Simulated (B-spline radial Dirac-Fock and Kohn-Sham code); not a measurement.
**X-ray scattering factor of At³²⁺**

System: the At³²⁺ ion, configuration [Kr] 4d10 4f7.

The run's input, task.json:

```json
{"items": [{
  "Z": 85,
  "q": 32,
  "cfg": [[1, 0, 2], [2, 0, 2], [2, 1, 6], [3, 0, 2], [3, 1, 6], [3, 2, 10], [4, 0, 2], [4, 1, 6], [4, 2, 10], [4, 3, 7]],
  "A": 210,
  "rrms": 5.5391,
  "do": ["scatter"],
  "s": [0.0, 0.09, 0.12, 0.14, 0.17, 0.21, 0.26, 0.31, 0.38, 0.47, 0.57, 0.7, 0.86, 1.05, 1.28, 1.57, 1.92, 2.34, 2.86, 3.5, 4.28, 5.23, 6.39],
  "pz": [0, 0.1, 0.14, 0.2, 0.28, 0.4, 0.56, 0.79, 1.1, 1.6, 2.2, 3.2, 4.5, 6.3, 8.9, 13.0, 18.0, 25.0, 36.0, 50.0, 71.0],
  "hv_scatter": [2000, 8047.8, 17479.3, 20000, 30000, 50000, 100000, 200000]
}]}
```

Command: `python xray_run.py task.json out`

The computed values come from an atomic code on a B-spline grid: relativistic Hartree-Fock (Dirac-Fock) wave functions, averaged over the configuration. f₀ is the Fourier transform of the spherical electron density, S the Waller-Hartree incoherent function, and s = sin θ/λ.

| s (Å⁻¹) | f₀ | S |
| --- | --- | --- |
| 0 | 53.000 | 0.000 |
| 0.09 | 52.735 | 0.196 |
| 0.12 | 52.530 | 0.348 |
| 0.14 | 52.361 | 0.471 |
| 0.17 | 52.062 | 0.691 |
| 0.21 | 51.579 | 1.043 |
| 0.26 | 50.845 | 1.575 |
| 0.31 | 49.977 | 2.198 |
| 0.38 | 48.557 | 3.203 |
| 0.47 | 46.435 | 4.675 |
| 0.57 | 43.779 | 6.471 |
| 0.7 | 40.050 | 8.922 |
| 0.86 | 35.369 | 11.923 |
| 1.05 | 30.165 | 15.270 |
| 1.28 | 24.906 | 18.911 |
| 1.57 | 20.159 | 22.941 |
| 1.92 | 16.667 | 27.141 |
| 2.34 | 14.154 | 31.294 |
| 2.86 | 11.761 | 35.204 |
| 3.5 | 9.129 | 38.652 |
| 4.28 | 6.785 | 41.654 |
| 5.23 | 5.276 | 44.292 |
| 6.39 | 4.377 | 46.569 |

f₀ starts at the number of electrons, 53, and has fallen to half at s ≈ 1.21 Å⁻¹. The sum of ⟨r²⟩ over the electrons is 4.463 bohr².
